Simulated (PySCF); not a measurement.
Tb(CH3)3: from a saddle point downhill

PySCF 2.14.0, RKS PBE0, Tb lcecp-1-SVP with ECP54, C def2-SVP, H def2-SVP; non-relativistic Hamiltonian with scalar-relativistic core potentials where named; density fitting; no spin-orbit coupling. Relaxed within the symmetry of its start, the geometry (C3h) is

```xyz
13

Tb    0.0000    0.0000    0.0000
C     2.4014   -0.0155    0.0000
H     2.8288    0.5123   -0.8778
H     2.8288    0.5123    0.8778
H     2.8617   -1.0231    0.0000
C    -1.1872    2.0874    0.0000
H    -1.8580    2.1936   -0.8778
H    -1.8580    2.1936    0.8778
H    -0.5448    2.9899    0.0000
C    -1.2141   -2.0719    0.0000
H    -0.9707   -2.7059   -0.8778
H    -0.9707   -2.7059    0.8778
H    -2.3169   -1.9668    0.0000
```

and its lowest harmonic modes are -79, -44, -44, -38, 98, 98 cm⁻¹ (negative: unstable). It was moved along the lowest mode and relaxed again, within the group C3 that the move left.

(1) Where does it end, and how much lower?

(2) How do the contacts change?

(3) Is the end a minimum?

An lcecp potential fixes the number of 4f electrons, so in runs with it no electron can move into or out of that shell.

State: singlet in the valence, with the 4f electrons in the core potential.

Answers

(1) In C3, 0.131 eV lower, after 16 steps:
```xyz
13

Tb    0.0000    0.0000   -0.8203
C     2.2132    0.0002    0.0391
H     2.9974    0.3107   -0.6797
H     2.2906    0.6995    0.8945
H     2.5122   -0.9956    0.4195
C    -1.1068    1.9166    0.0391
H    -1.7678    2.4404   -0.6797
H    -1.7511    1.6340    0.8945
H    -0.3939    2.6734    0.4195
C    -1.1064   -1.9168    0.0391
H    -1.2296   -2.7512   -0.6797
H    -0.5396   -2.3335    0.8945
H    -2.1183   -1.6778    0.4195
```

(2) 
```tsv
contact	saddle (Å)	end (Å)
Tb1–C2 (CH3)	2.401	2.374
Tb1–C6 (CH3)	2.401	2.374
Tb1–C10 (CH3)	2.401	2.374
```


(3) Yes, as far as the noise of the softest modes lets one tell (those above −25 cm⁻¹ count as noise); lowest modes 4, 4, 5, 81, 107, 107 cm⁻¹.

Run times: 4 timed runs behind this (inputs of 13 atoms) took 39 s to 2 min of wall time each, on 2 threads of Intel Xeon 6975P-C (Granite Rapids). The hosts were shared with other jobs.
